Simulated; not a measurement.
Results of a calculation; reference values are marked as such.
Ce, 58 electrons, occupied as [Xe] 4f1 5d1 6s2.

Code: a radial shooting solver on a logarithmic mesh with Libxc functionals. Model: scalar-relativistic Kohn-Sham, SCAN, spin-polarised, spherical densities, finite nucleus; open shells are filled with parallel spins first (spin-orbit coupling, left out, can overturn this in heavy ions); meta-GGA in the generalised Kohn-Sham scheme; Fermi nuclear charge, rms radius 4.8771 fm.

Energy parts (hartree):
| part | energy |
|---|---|
| total | -8861.6186 |
| kinetic | 9392.1875 |
| electron-nucleus | -21462.9121 |
| Hartree | 3419.4111 |
| exchange-correlation | -210.3050 |

Orbitals (lengths in bohr, moments of r in powers of bohr; <r^-3> diverges for s and p1/2; r(max) is where P^2 peaks; r(90%) holds 90 % of the orbital's charge):
orbital  occ.  eigenvalue (hartree)  r(90%)   <1/r>   r(max)  <r^-3>
1s up       1             -1482.191  0.0443   63.34  0.01574       -
1s down     1             -1482.191  0.0443   63.34  0.01574       -
2s up       1             -238.0613   0.163   14.62  0.08897       -
2s down     1             -238.0602   0.163   14.62  0.08897       -
2p up       3             -213.0631   0.150   13.83  0.07170    7974
2p down     3             -213.0623   0.150   13.83  0.07170    7974
3s up       1             -51.58146   0.408   5.316   0.2542       -
3s down     1             -51.56973   0.408   5.317   0.2541       -
3p up       3             -43.56856   0.414   5.025   0.2490    1601
3p down     3             -43.55642   0.414   5.026   0.2489    1601
3d up       5             -32.21168   0.396   4.758   0.2055   218.5
3d down     5             -32.20127   0.396   4.759   0.2055   218.6
4s up       1             -10.57097   0.914   2.206   0.5933       -
4s down     1             -10.53615   0.914   2.206   0.5931       -
4p up       3              -7.94034   0.981   2.036   0.6192   341.3
4p down     3              -7.90439   0.980   2.036   0.6190   341.3
4d up       5              -4.14933    1.12   1.776   0.6522   38.54
4d down     5              -4.11065    1.12   1.776   0.6521   38.57
4f up       1              -0.20125    1.93   1.203   0.7075   4.203
5s up       1              -1.54597    2.18  0.8690    1.371       -
5s down     1              -1.52266    2.19  0.8663    1.377       -
5p up       3              -0.89162    2.58  0.7410    1.546   49.28
5p down     3              -0.86419    2.56  0.7437    1.542   49.56
5d up       1              -0.12707    4.66  0.4513    2.207   2.422
6s up       1              -0.14741    6.15  0.3014    3.613       -
6s down     1              -0.13062    6.72  0.2710    3.917       -

The highest occupied level is 5d up at -3.458 eV. The electron density at the nucleus is 3.976e+05 e/bohr^3 (large components only).

Empty levels of this run are not shown, since the potential may be unsettled where no density lies.

Run time: the calculation behind this took 0.6 s of wall time on one thread of AMD EPYC 7R43. The host was shared with other jobs, which can slow a run.
